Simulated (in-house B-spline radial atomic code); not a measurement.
# PBEsol excitations of Fr VIII (Fr7+)

Method: PBEsol. Computed with a B-spline radial code for spherical atoms: linear response of the closed shell [Xe] 4f14 5d10 6s2 with the functional's adiabatic kernel; scalar-relativistic (spin-free one-electron X2C), finite nucleus, no spin-orbit coupling, no double excitations, S, P, D and F terms only; shells from n = 4 respond. Only terms of natural parity with L up to 3 were computed.

Spin-orbit coupling is strong here, so these LS terms don't match observed levels.

Command:
```bash
python run_td.py task.json out
```
Settings (radii: box in bohr, nucleus in fm):
```
Z                        87
electrons                80
configuration            [Xe] 4f14 5d10 6s2
hamiltonian              x2c
method                   pbesol
box_radius               12.81
rms_radius               5.6951
intervals                69
```

Time taken, with all properties: 1.7 s on 1 thread of Intel(R) Xeon(R) 6975P-C (Granite Rapids) (shared host).

The lowest states, in the order of their Tamm-Dancoff energies; the method's threshold (minus the highest occupied level) is 102.43 eV. Labels give the largest channel, * marks a mixed state, and oscillator strengths are full-response dipole values. Semilocal kernels can invert the small singlet-triplet splittings of Rydberg terms. Energies in eV:

```csv
state,full response,Tamm-Dancoff,oscillator strength
6s → 6p 3P,?,?,-
6s → 6p 1P,23.443,23.992,1.74
6s → 5f 3F,37.87,37.92,-
6s → 5f 1F,39.31,39.33,-
6s → 6d 3D,44.27,44.28,-
6s → 6d 1D,45.32,45.34,-
6s → 7s 3S,50.73,50.74,-
6s → 7s 1S,?,?,-
5d → 6p 3P,56.13,56.16,-
5d → 6p 3F,56.40,56.41,-
5d → 6p 1F,57.00,57.00,-
5d → 6p 1P,58.21,58.31,1.32
6s → 7p 3P,58.89,58.89,-
6s → 7p 1P,59.27,59.31,0.000701
6s → 6f 3F,66.82,66.82,-
6s → 6f 1F,66.90,66.90,-
```

Problem. Where does 6s → 6p 3P lie?

Solution. At 19.544 eV in full response, 19.616 eV in Tamm-Dancoff.

Problem. Where does 6s → 7s 1S lie?

Solution. At 51.62 eV in full response, 51.66 eV in Tamm-Dancoff.

Problem. How large is the singlet-triplet splitting of 6s → 6p (P terms) in Tamm-Dancoff?

Solution. 4.38 eV, from the unrounded values.

Problem. What polarisabilities and dispersion coefficient does the method give?

Solution. Dipole 3.826 bohr³, quadrupole 5.63 bohr⁵, C6 16.14 hartree·bohr⁶ for two such species.
